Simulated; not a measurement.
A set of 12 reactions (ligand exchange), with CCSD(T)/CBS values in kJ/mol:

```json
{"reaction": "`[CH3][GeH2][SiH2]P` + `CCO` → `CCO[SiH2]P` + `[CH3][GeH3]`", "ΔE": "-70.7"}
{"reaction": "`C[SiH]1N=C1F` + H–F → `FC1=N[SiH]1F` + CH₄", "ΔE": "-130.3"}
{"reaction": "`C[CH2][Al]([OH])[F]` + H₂Se → `[OH][Al]([F])[SeH]` + `CC`", "ΔE": "-124.3"}
{"reaction": "`CO[Si](C)(N)Cl` + H–F → `CO[Si](N)(F)Cl` + CH₄", "ΔE": "-147.7"}
{"reaction": "`NBCN` + HBr → `NCBBr` + NH₃", "ΔE": "33.8"}
{"reaction": "`[CH3][Al]([CH3])[BH][SiH3]` + CH₃NH₂ → `CNB[SiH3]` + `[CH3][AlH][CH3]`", "ΔE": "-179.2"}
{"reaction": "`CO[AsH][SiH3]` + `[OH][Sc]([OH])[OH]` → `[OH][Sc]([OH])[O][SiH3]` + `CO[AsH2]`", "ΔE": "-99.8"}
{"reaction": "`[OH][Ti]([F])([SH])[Cl]` + HCl → `[OH][Ti]([F])([Cl])[Cl]` + H₂S", "ΔE": "-51.2"}
{"reaction": "`[CH3][Ge]([F])([F])[Br]` + H–F → `[CH3][Ge]([F])([F])[F]` + HBr", "ΔE": "13.5"}
{"reaction": "`CCOB(F)F` + CH₃NH₂ → `CNB(F)F` + `CCO`", "ΔE": "13.3"}
{"reaction": "`C=C[SiH2][SiH2]S` + H₂S → `C=C[SiH2]S` + `[SiH3]S`", "ΔE": "-56.3"}
{"reaction": "`C=C[SiH2]N[SiH](Cl)Cl` + `O[SiH3]` → `[SiH3]O[SiH](Cl)Cl` + `C=C[SiH2]N`", "ΔE": "-47.8"}
```

Computed with an electronic-structure code on PBE0-D4/def2-TZVP structures; ΔE is electronic, products minus reactants. CBS: MP2 limit from def2 TZ/QZ plus the TZ coupled-cluster correction, frozen cores. This one scheme is used for every species. Functionals use def2-TZVPP. B3LYP here is the variant with VWN-RPA as its local correlation; programs differ in this. For As, Br, Ge, Sc, Se, Ti outer-core shells are correlated without core-valence functions, which leaves a few kJ/mol of doubt a bond. Scalar relativity is left out up to krypton. One conformer a species, not always the lowest.

Q: Give the mean, mean absolute and largest difference (level minus CCSD(T)/CBS, kJ/mol) for: PBE-D4, r2SCAN-D4, B3LYP-D4, ωB97X-V, ωB97M-V, PBE0, B3LYP, MP2/def2-TZVPP, SCS-MP2/def2-TZVPP, MP2/def2-QZVPP, SCS-MP2/def2-QZVPP, HF/CBS(def2), MP2/CBS(def2), CCSD/CBS(def2). (Estimate.)

A: The calculation gave: 
```
             level   mean  mean absolute  largest
            PBE-D4    6.8            7.7     22.8
         r2SCAN-D4   -1.5            3.3     -8.4
          B3LYP-D4   -0.8            4.1      7.8
           ωB97X-V   -1.5            3.6     -8.4
           ωB97M-V   -1.5            4.1     -7.0
              PBE0    2.2            3.8     13.2
             B3LYP   -4.6            7.3    -14.6
    MP2/def2-TZVPP   -1.9            2.7    -10.6
SCS-MP2/def2-TZVPP   -4.4            5.1     -9.2
    MP2/def2-QZVPP   -2.0            3.0     -9.5
SCS-MP2/def2-QZVPP   -4.5            4.9     -9.7
      HF/CBS(def2)  -15.5           18.4    -31.6
     MP2/CBS(def2)   -1.4            3.5     -8.6
    CCSD/CBS(def2)   -1.7            2.4     -3.7
```

The largest T1 diagnostic in the set is 0.025, for `[OH][Ti]([F])([SH])[Cl]` (customary mark 0.02).

CCSD(T)/CBS is a level of theory with its own doubt, and the functionals carry their triple-zeta basis error, so these figures describe this set and don't rank the functionals.

Wall times of runs on species here (2 to 15 atoms): PBE-D4/def2-TZVPP single point (41 runs), 0.2 to 17 s each on 2 to 4 threads, plus one NVIDIA H100 GPU for 2 of the runs; B3LYP-D4/def2-TZVPP single point (41 runs), 0.25 to 34 s each on 2 to 4 threads, plus one NVIDIA H100 GPU for 2 of the runs; wB97X-V/def2-TZVPP single point (41 runs), 0.4 to 44 s each on 2 to 4 threads, plus one NVIDIA H100 GPU for 2 of the runs; wB97M-V/def2-TZVPP single point (41 runs), 0.55 to 59 s each on 2 to 4 threads, plus one NVIDIA H100 GPU for 2 of the runs; PBE0-D4/def2-TZVP relaxation (41 runs), 0.6 s to 2.6 min each on 2 to 4 threads, plus one NVIDIA H100 GPU for 3 of the runs; PBE0-D4/def2-TZVP vibrational analysis (33 runs), 1.2 s to 13 min each on 2 to 4 threads. They ran on various AMD EPYC, Arm Neoverse and Intel Xeon processors (where recorded). Some hosts and some GPUs were shared, and the program was a development build.
